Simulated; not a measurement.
# Worked example: C3H9N + SiH(NH2)2(SiH3) → C3H10Si + SiH(NH2)3

Species: C3H9N (isopropylamine) `CC(C)N`, singlet; SiH(NH2)2(SiH3), singlet; C3H10Si `CC(C)[SiH3]`, singlet; SiH(NH2)3, singlet. The partners trade NH2 for SiH3: C–NH2 and Si–SiH3 bonds give way to C–SiH3 and Si–NH2.

Shapes, held fixed at every level: PBE0-D4/def2-TZVP. Flexible molecules stand in one conformer, not always the lowest. Programs: an electronic-structure code. The zero-point and thermal change to 298 K, harmonic and unscaled (PBE0-D4/def2-TZVP), is -2.3 kJ/mol.

At CCSD(T)/CBS estimate; 1 Eh = 2625.50 kJ/mol:

```
        species  energy (Eh)
          C3H9N  -174.282527
SiH(NH2)2(SiH3)  -692.431449
        C3H10Si  -409.255686
      SiH(NH2)3  -457.507258
```

Task: Work out ΔH(298 K) of the reaction at this level.

Result: 
1. Products less reactants: (-409.255686) + (-457.507258) − [(-174.282527) + (-692.431449)] = -0.048968 Eh = -128.6 kJ/mol.
2. With the thermal change: -128.6 + (-2.3) = -130.9 kJ/mol.

Other levels give -129.3 (CCSD(T)/def2-TZVPP) to -109.4 kJ/mol (CCSD(T)/def2-SVP). No measured value is set beside it here. The CBS estimate extrapolates MP2 from def2-TZVPP and def2-QZVPP and adds CCSD(T) − MP2 in the triple-zeta set, cores frozen. The median of the other levels is -119.4 kJ/mol.

Run times: 28 of the runs behind this (inputs of 11 to 14 atoms) took 2 s to 2.5 min of wall time each (median 4.9 s), on 4 threads of various AMD EPYC and Arm Neoverse processors (where recorded). Some hosts were shared, and the program was a development build.
